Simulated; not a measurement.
Isoelectronic series with 30 electrons, all held in the configuration [Ar] 3d10 4s2, which need not be the ground one along the series. Calculated with a radial shooting solver on a logarithmic mesh with Libxc functionals: scalar-relativistic Kohn-Sham, PBE, spin-polarised, spherical densities, point nucleus. Total energies (hartree) and mean radii <r> (bohr):

ion    E (hartree)      4s      3d      3p      3s
Sb21+  -6290.70472  0.6914  0.2976  0.3233  0.3263
I23+   -6875.91145  0.6496  0.2810  0.3066  0.3098
Cs25+   -7489.7059  0.6125  0.2661  0.2915  0.2947
La27+   -8132.4744  0.5792  0.2528  0.2778  0.2809
Pr29+   -8804.6310  0.5493  0.2407  0.2652  0.2682
Pm31+   -9506.6187  0.5222  0.2297  0.2536  0.2565
Eu33+  -10238.9119  0.4975  0.2197  0.2430  0.2456
Tb35+  -11002.0185  0.4748  0.2106  0.2332  0.2355
Ho37+  -11796.4826  0.4540  0.2021  0.2241  0.2261
Tm39+  -12622.8873  0.4348  0.1943  0.2156  0.2173
Lu41+  -13481.8583  0.4170  0.1871  0.2077  0.2090
Ta43+  -14374.0676  0.4004  0.1804  0.2003  0.2013
Re45+  -15300.2381  0.3849  0.1741  0.1934  0.1939
Ir47+  -16261.1484  0.3705  0.1682  0.1869  0.1870
Au49+  -17257.6387  0.3569  0.1627  0.1808  0.1805
Tl51+  -18290.6177  0.3441  0.1576  0.1750  0.1743
Bi53+  -19361.0699  0.3321  0.1527  0.1696  0.1684
At55+  -20470.0651  0.3207  0.1482  0.1644  0.1628
Fr57+  -21618.7688  0.3099  0.1439  0.1595  0.1575
Ac59+  -22808.4549  0.2997  0.1398  0.1549  0.1524
Pa61+  -24040.5200  0.2899  0.1359  0.1504  0.1475
Np63+  -25316.5018  0.2806  0.1322  0.1462  0.1428
Am65+  -26638.0999  0.2718  0.1288  0.1422  0.1382

Run times: 23 timed runs behind this took 0.2 to 0.4 s of wall time each (median 0.35 s), on one thread (processor not recorded).
